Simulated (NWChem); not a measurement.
System: AlNH6O3; SMILES of its parts N.[OH][Al]([OH])[OH]

Here is an NWChem input.

```
start job
memory heap 200 mb stack 900 mb global 1100 mb
geometry units angstroms noautosym nocenter noautoz
  Al     0.000136     0.013236    -0.169947
  O      1.694258     0.325127    -0.421985
  H      1.919568     1.094190    -0.959361
  O     -1.095505     1.353144    -0.356804
  H     -1.829781     1.232280    -0.970968
  O     -0.592721    -1.569027    -0.588922
  H     -0.073658    -2.072981    -1.227334
  N     -0.011265    -0.149730     1.857986
  H     -0.394254    -1.054158     2.132652
  H     -0.584005     0.590460     2.263203
  H      0.939665    -0.068583     2.217541
end
basis spherical
  Al library pcsseg-1
  O library pcsseg-1
  H library pcsseg-1
  N library pcsseg-1
end
dft
  xc slater vwn_5
  iterations 150
end
property
  shielding 5 1 2 3 8 9
  efieldgrad
end
task dft property
```

Structure relaxed at the B3LYP/6-31G* (spherical d) level.

GIAO values for the isolated, static molecule; σ is the absolute isotropic shielding, δ = σ(reference) − σ with the isolated reference molecule computed at the same levels (1H: tetramethylsilane, 15N: ammonia, 17O: water).

Atoms are numbered as in the input.

Give the results of this calculation. (LDA (Slater exchange, VWN5)/pcSseg-1, GIAO.) Quantities: σ Al1 (ppm); δ O2 (ppm); δ H3 (ppm); δ N8 (ppm); δ H9 (ppm).


```json
{
  "σ Al1 (ppm)": "448.3",
  "δ O2 (ppm)": "27.8",
  "δ H3 (ppm)": "0.79",
  "δ N8 (ppm)": "39.7",
  "δ H9 (ppm)": "1.81"
}
```
